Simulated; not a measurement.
Geometry optimisation, RKS PBE0/def2-SVP.

input.yaml

```yaml
crystal:
  periodic: [false, false, false]
  atoms:
    - { symbol: Ge, position_ang: [0.131848, 0.069104, -0.88624] }
    - { symbol: F, position_ang: [1.470426, -0.227067, 1.641481] }
    - { symbol: H, position_ang: [2.044995, 0.235, 1.084171] }
    - { symbol: Cl, position_ang: [-1.423442, 1.570892, -0.461037] }
    - { symbol: C, position_ang: [-1.009754, -1.55352, -0.809781] }
    - { symbol: H, position_ang: [-1.44582, -1.613083, 0.202894] }
    - { symbol: H, position_ang: [-1.838849, -1.51221, -1.534694] }
    - { symbol: H, position_ang: [-0.415604, -2.462716, -0.993693] }
basis:
  gaussian: { orbitals: def2-SVP }
hamiltonian:
  xc: pbe0
relax:
  f_tol: 0.03
  max_steps: 50
```

Command:

```bash
$ dft run input.yaml --threads 2 --pin off --max-ram 3072MiB --backend cpu --events-out ev --progress --plain --runs-dir out
```

Problem. Where does it end, and by what steps?

Solution. It converged. After 19 steps the energy has fallen by 0.323 eV; H3 moved furthest, 1.26 Å.

```
step  energy less start (eV)  largest force component (eV/Å)  accepted
   0                  0.0000                           0.168       yes
   1                 -0.0191                           1.068       yes
   2                 -0.0557                           0.217       yes
   3                 -0.0636                           0.813       yes
   4                 -0.0768                           0.597       yes
   5                 -0.0843                           0.442       yes
   6                 -0.0907                           0.167       yes
   7                 -0.0987                           0.329       yes
   8                 -0.0319                           2.382        no
   9                 -0.1118                           0.125       yes
  10                 -0.1246                           0.262       yes
  11                 -0.1198                           1.687        no
  12                 -0.1383                           0.203       yes
  13                 -0.1524                           0.525       yes
  14                 -0.1790                           0.760       yes
  15                 -0.2216                           1.128       yes
  16                 -0.2792                           0.914       yes
  17                 -0.3127                           0.460       yes
  18                 -0.3210                           0.208       yes
  19                 -0.3233                           0.029       yes
```

```xyz
8
Properties=species:S:1:pos:R:3
Ge 0.340 -0.082 -1.216
F 1.385 -0.293 0.853
H 0.802 0.414 1.112
Cl -0.665 1.500 0.130
C -0.897 -1.551 -0.712
H -1.186 -1.521 0.348
H -1.811 -1.431 -1.320
H -0.454 -2.531 -0.953
```

Run time: 49 s on 2 threads of Arm Neoverse V2, on a shared host, peak memory 0.21 GiB.
